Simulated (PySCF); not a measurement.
HO, charge +1, triplet (typed; the unrestricted solution is spin-contaminated), at a GFN2-xTB geometry (a state made from the parent by changing its charge; the spin is typed, not shown lowest), with bond 2-1 at 2.0 times its length. Base run: PySCF with TPSS/pcseg-1.

Geometry (Å):
```xyz
2

O      0.0000     0.0000    -0.1166
H      0.0000     0.0000     1.9828
```
Charge +1, spin multiplicity 3.
Orbitals are unrestricted.
All else is at PySCF's defaults.
Base energy -75.14773 Eh.

The base run was repeated with changes; each row names its change, and settings that it needs were set with it.

```tsv
change	ΔE vs base (µEh)	SCF cycles	<S^2>	outcome
base	0.0	12	2.255	converged
conv_tol = 1e-11	0.0	13	2.255	converged
init_guess = atom	0.0	12	2.255	converged
level_shift = 0.3 (with mf.max_cycle = 100)	-	100	-	not converged
conv_tol_grad = 1e-7	0.0	14	2.255	converged
level_shift = 1.0 (with mf.max_cycle = 100)	-	100	-	not converged
DIIS = EDIIS	-	50	-	not converged
conv_tol_grad = 1e-3	0.0	12	2.255	converged
DIIS = ADIIS	0.0	20	2.255	converged
level_shift = 0.1 (with mf.max_cycle = 100)	0.0	19	2.255	converged
conv_tol = 1e-12	0.0	14	2.255	converged
damp = 0.5; diis_start_cycle = 5	0.0	13	2.255	converged
level_shift = 0.5 (with mf.max_cycle = 100)	-	100	-	not converged
```

Open shells are given as the SCF converged; they aren't shown to be the lowest states, and a large step between rows can be another state.
